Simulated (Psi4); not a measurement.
C₃H₅ (SMILES [CH]1CC1), doublet, at a GFN2-xTB geometry.

Psi4 was given this input:
```
memory 2 GB

molecule mol {
0 2
  C    -0.010119    0.884815   -0.037771
  C     0.763151   -0.350676    0.056893
  C    -0.755227   -0.368292    0.051022
  H    -0.016347    1.664921   -0.767964
  H     1.314627   -0.706453   -0.807718
  H     1.252008   -0.593943    0.991133
  H    -1.245517   -0.622918    0.981477
  H    -1.291599   -0.736689   -0.817794
}

set basis def2-svpd
set reference uhf
set freeze_core true
set mp2_type conv
set scf_type pk
set puream true
set d_convergence 1e-8

energy('mp2')
print_variables()
```

**Question.** What is the nuclear repulsion energy at this geometry?

**Answer.** 69.5476 Eh

**Question.** Estimate the MP2 correlation energy that MP2/def2-SVPD returns for this input.

**Answer.** -0.4039 Eh

**Question.** What is the computed total energy (MP2/def2-SVPD)?

**Answer.** -116.7403 Eh

The correlation and total energies belong to the state on which the SCF converged, which isn't shown to be the lowest. The nuclear repulsion depends only on the geometry.
